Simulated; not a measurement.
cis-V(NCMe)2Br4 (C4H6Br4N2V), relaxed as a doublet with UKS PBE-D4/def2-SVP, starting from the GFN2-xTB geometry. Force threshold 0.03 eV/Å.

Start:

Cartesian coordinates in Å:
```
Br -0.044 1.430 3.132
Br 0.993 3.352 0.455
Br -2.013 1.557 0.259
Br 2.367 0.169 0.962
C 0.705 1.000 -2.402
C 1.012 1.263 -3.769
C -0.857 -1.798 1.767
C -1.325 -2.797 2.669
N 0.458 0.787 -1.305
N -0.482 -0.996 1.041
V 0.241 1.173 0.828
H 1.328 2.302 -3.867
H 0.127 1.093 -4.382
H 1.817 0.606 -4.095
H -1.332 -2.381 3.677
H -0.661 -3.661 2.637
H -2.335 -3.098 2.392
```

(1) Estimate the energy that the relaxation releases and the steps that it takes.

(2) Does the start keep its bonding and symmetry?

(3) Predict the relaxed structure.

Answers

(1) 0.33 eV, in 13 steps; 86 s on 2 threads of AMD EPYC 7R13 on a shared host and a share (18 GiB) of an NVIDIA H100 80GB HBM3. The force fell under the threshold at step 9, but the optimiser went on and released 0.003 eV more. No frequencies were taken in this run, so the end may be a saddle point.

(2) By distances, no bond broke or formed. The bond that changes most is N10–V11, from 2.30 to 2.14 Å (atoms count from 1). Point group Cs at the start, C2v at the end, both within 0.05 Å; within 0.015 Å the end is C2.

(3) 
```csv
atom,x (Å),y (Å),z (Å)
Br1,0.0578,1.9049,3.4068
Br2,1.0858,3.7011,0.5858
Br3,-2.0032,1.8402,0.4453
Br4,2.4638,0.4158,1.1655
C5,0.6448,0.9329,-2.1530
C6,0.8305,0.7925,-3.5843
C7,-0.7690,-1.5401,1.7222
C8,-1.2501,-2.8497,2.1171
N9,0.5032,1.0696,-1.0039
N10,-0.3837,-0.4801,1.4275
V11,0.3086,1.5122,1.0785
H12,1.1892,1.7516,-4.0095
H13,-0.1269,0.5231,-4.0732
H14,1.5801,0.0054,-3.8009
H15,-1.4232,-2.8691,3.2119
H16,-0.5039,-3.6283,1.8617
H17,-2.2037,-3.0818,1.6025
```
Bond lengths: 4 × Br–V 2.37 to 2.42 Å; 2 × N–V 2.14 Å; 2 × C–C 1.45 Å; 2 × C–N 1.17 Å; 6 × C–H 1.11 Å.
